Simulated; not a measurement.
Species: Md+. Configuration: [Rn] 5f14 (not the ground configuration). Calculated with a radial shooting solver on a logarithmic mesh with Libxc functionals: scalar-relativistic Kohn-Sham, PBE, spin-polarised, spherical densities, finite nucleus; Fermi nuclear charge, rms radius 5.89 fm (estimated from 0.836 A^(1/3) + 0.57 fm).

X-ray form factor f0, the Fourier transform of the density (f0(0) = 100):

sin(theta)/lambda (1/angstrom),f0 (electrons)
0.05,98.950
0.1,96.038
0.15,91.826
0.2,86.937
0.25,81.875
0.3,76.972
0.4,68.242
0.5,61.083
0.6,55.216
0.8,46.190
1,39.583
1.25,33.349
1.5,28.336
2,20.620

Cost: the calculation behind this needed 0.38 s of wall time on one thread (processor not recorded).
